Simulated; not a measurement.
Reactions of `B[SiH]([SiH3])Cl`.

Isolated molecules relaxed with PBE0-D4/def2-TZVP; ΔE leaves out vibrations. CCSD(T)/CBS is the MP2 limit (def2-TZVPP, def2-QZVPP) plus CCSD(T) − MP2 in def2-TZVPP, frozen cores. This one scheme is used for every species. DFT in def2-TZVPP. Elements past krypton have def2 core potentials. For As, Te outer-core shells are correlated without core-valence functions, which leaves a few kJ/mol of doubt a bond. Scalar relativity is left out up to krypton. One conformer a species, not always the lowest. Close contacts that the SMILES don't draw, and that count in the energies: Cl···B 2.33 Å in `B[Si](O)([SiH3])Cl`.

```csv
reaction,HF/CBS(def2) (kJ/mol),B2PLYP (kJ/mol),ωB97X-V (kJ/mol),CCSD(T)/CBS(def2) (kJ/mol)
`B[SiH]([SiH3])Cl` + `CC[TeH]` → `CC[Te][SiH3]` + `B[SiH2]Cl`,-61,-52,-49,-54
`B[SiH]([SiH3])Cl` + `N=C(F)S` → `B/N=C(/F)S` + `[SiH3][SiH2]Cl`,-130,-138,-128,-126
`B[SiH]([SiH3])Cl` + `CO[SiH](O)[SiH2]O` → `B[Si](O)([SiH3])Cl` + `CO[SiH](O)[SiH3]`,28,-9,-8,-8
`B[SiH]([SiH3])Cl` + `C=CS` → `BSC=C` + `[SiH3][SiH2]Cl`,-120,-128,-121,-124
`B[SiH]([SiH3])Cl` + `N[AsH2]` → `N[AsH][SiH3]` + `B[SiH2]Cl`,-24,-19,-16,-18
`B[SiH]([SiH3])Cl` + H₂ → `[SiH3][SiH2]Cl` + BH₃,-61,-35,-31,-28
```

Largest T1 diagnostic: 0.015, for `B/N=C(/F)S`.

Wall times of runs on species here (2 to 14 atoms): PBE0-D4/def2-TZVPP single point (16 runs), 0.05 to 6 s each on 2 to 4 threads, plus one NVIDIA H100 GPU for one of the runs; PBE0-D4/def2-TZVP vibrational analysis (14 runs), 0.15 s to 5.2 min each on 2 to 4 threads. They ran on various AMD EPYC, Arm Neoverse and Intel Xeon processors (where recorded). Some hosts and some GPUs were shared, and the program was a development build.
